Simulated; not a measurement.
The numbers below are computed, except where a source is named.
The mean radii <r> (bohr) of the occupied orbitals of an atom or ion are listed with their occupations. Level of theory: scalar-relativistic Kohn-Sham, PBEsol, spin-polarised, spherical densities, finite nucleus; Fermi nuclear charge, rms radius of each element as measured or else 0.836 A^(1/3) + 0.57 fm (a radial shooting solver on a logarithmic mesh with Libxc functionals).

| orbital | occ. | <r> |
|---|---|---|
| 1s | 2 | 0.01302 |
| 2s | 2 | 0.05455 |
| 2p | 6 | 0.05125 |
| 3s | 2 | 0.1391 |
| 3p | 6 | 0.1432 |
| 3d | 10 | 0.1298 |
| 4s | 2 | 0.2774 |
| 4p | 6 | 0.2910 |

Name the element and its charge. Open shells, if any, are filled with parallel spins first.

Answer. Z = 95, americium, charge +59: Am59+ in [Kr]. The 1s radius gives Z: for a bare nucleus <r> = (2 gamma + 1)/(2Z) with gamma = sqrt(1 - (Z/c)^2), 0.01285 bohr for Z = 95, and screening makes it slightly larger (0.01302 here). The occupations add up to 36, and the charge is Z minus that.

Run time: the calculation behind this took 0.18 s of wall time on one thread (processor not recorded).
